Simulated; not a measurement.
`[CH3][AlH][CH]=N` + `BO` → `B[O][AlH][CH3]` + `C=N`  (ligand exchange at the Al–C bond)

Calculated with an electronic-structure code (gas phase, PBE0-D4/def2-TZVP geometries, no zero-point term in ΔE). CBS: MP2 limit from def2 TZ/QZ plus the TZ coupled-cluster correction, frozen cores. This one scheme is used for every species. Functionals use def2-TZVPP. One conformer a species, not always the lowest.

| level | ΔE (kcal/mol) |
| --- | --- |
| B97M-V | -37.4 |
| r2SCAN0 | -37.4 |
| CCSD(T)/def2-TZVPP | -36.2 |
| HF/CBS(def2) | -40.7 |

(1) What does CCSD(T)/CBS give? (Best estimate.)

(2) What do rigid-rotor, harmonic-oscillator terms from PBE0-D4/def2-TZVP frequencies (298.15 K, 1 bar) make of the CCSD(T)/CBS value? (An estimate is asked.)

Largest T1 diagnostic among the species: 0.014.

Answers

(1) Computed: -36.3 kcal/mol. The listed levels differ from it by -1.1, -1.1, 0.1, -4.4 kcal/mol.

(2) The program gave: ΔZPE = -0.1 kcal/mol, ΔH = -36.2 kcal/mol, ΔS = 1 J/(mol·K), ΔG = -36.3 kcal/mol. Modes under 50 cm⁻¹ make the entropy rough.

Leaving LDA and LC-ωPBE aside and taking each functional with its dispersion term where it has one, the values, not all of them listed here, spread over 5.2 kcal/mol, from BHLYP-D4 to revPBE-D4. From PBE to PBE0 (25 % exact exchange), in def2-TZVPP and without D4, ΔE moves by −1.0 kcal/mol.

CCSD(T)/CBS has its own doubt, a few kJ/mol and more with outer-core shells, so smaller differences from it don't rank the levels.

Wall-clock times of runs on species here (5 to 10 atoms): revPBE-D4/def2-TZVPP single point (4 runs), 0.55 to 2.5 s each; PBE-D4/def2-TZVPP single point (4 runs), 0.75 to 3.1 s each; B97M-V/def2-TZVPP single point (4 runs), 2.5 to 12 s each; PBE0-D4/def2-TZVP vibrational analysis (4 runs), 11 s to 2.2 min each. They ran on 2 threads of Arm Neoverse V1 or Arm Neoverse V2 (where recorded). Some hosts were shared, so the times are rough. The program was a development build.
